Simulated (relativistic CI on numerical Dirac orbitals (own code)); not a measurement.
U³⁺: 5d photoemission

Computed with this model: Dirac-Coulomb-Breit CI, KLI orbitals optimised for each configuration, model QED (radiative potential, 1s self-energy scaled to tabulated hydrogen-like ionisation energies), valence Slater integrals scaled by 0.9, multiplet model of photoemission in the sudden approximation; configurations [Rn] 5f3 → [Xe] 4f14 5d9 5f3 6s2 6p6; 300 K; Lorentzian 0.56 eV and Gaussian 0.6 eV FWHM. Energies are those of the free ion, without screening or charge transfer. The energies are binding energies and can lie tens of eV above those of solids. S is read from ⟨S²⟩ = S(S + 1).

free ion: ground-state S = 1.41, centroid 130.98 eV. Peaks (eV, height): 125.0 (69), 126.5 (100), 130.0 (11), 131.3 (19), 132.0 (19), 134.0 (52), 137.0 (7), 142.4 (14), 146.5 (6), 150.6 (13), 152.5 (8).

Strongest unbroadened transitions for free ion:

```
Energy (eV)  Relative strength
     124.80               46.4
     124.85               55.8
     125.09               45.0
     125.10               20.5
     126.02               50.1
     126.22               31.0
     126.50              100.0
     126.67               57.6
     127.02               29.1
     127.49               15.6
     132.08               23.7
     133.60               23.1
     134.00               95.1
     135.30               13.7
     142.47               33.7
     146.46               15.0
     150.71               25.7
     152.48               17.6
```
